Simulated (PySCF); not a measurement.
Al2F6, singlet, at a GFN2-xTB geometry (such geometries of metal compounds can be far from the true shape). Base run: PBE0/3-21G run with PySCF.

The PySCF input:
```python
from pyscf import gto, scf, dft

mol = gto.Mole()
mol.atom = '''
    Al    1.353666    0.005266    0.007435
    Al   -1.353666   -0.005266   -0.007435
    F    -0.004636    1.173838    0.012601
    F     2.028969   -0.007899    1.482192
    F     2.045004    0.023748   -1.459817
    F     0.004636   -1.173838   -0.012601
    F    -2.045004   -0.023748    1.459817
    F    -2.028969    0.007899   -1.482192
'''
mol.basis = '3-21g'
mol.charge = 0
mol.spin = 0
mol.verbose = 5
mol.build()

mf = dft.RKS(mol)
mf.xc = 'pbe0'
mf.kernel()
```

Each row names what was changed in the base input (with any setting that the change needs).

| change | ΔE vs base (mEh) | grid points | electrons on the grid |
|---|---|---|---|
| base | 0.000 | 123936 | 79.99998 |
| grids.level = 2 | -0.025 | 93408 | 80.00016 |
| grids.becke_scheme = stratmann | -0.011 | 123936 | 80.00000 |
| grids.atom_grid = (75, 302) | -0.026 | 112872 | 80.00016 |
| grids.atom_grid = (50, 194) | -0.622 | 52328 | 80.00131 |
| grids.radi_method = gauss_chebyshev | 0.003 | 120744 | 79.99998 |
| grids.level = 0 | 171.2 | 9768 | 79.96501 |
| grids.prune = dft.gen_grid.treutler_prune | 0.009 | 111408 | 79.99997 |
| grids.level = 7 | -0.015 | 706008 | 80.00000 |
| grids.radi_method = mura_knowles | 0.002 | 116424 | 79.99997 |
| grids.atom_grid = (30, 110) | -2.168 | 19608 | 80.00829 |
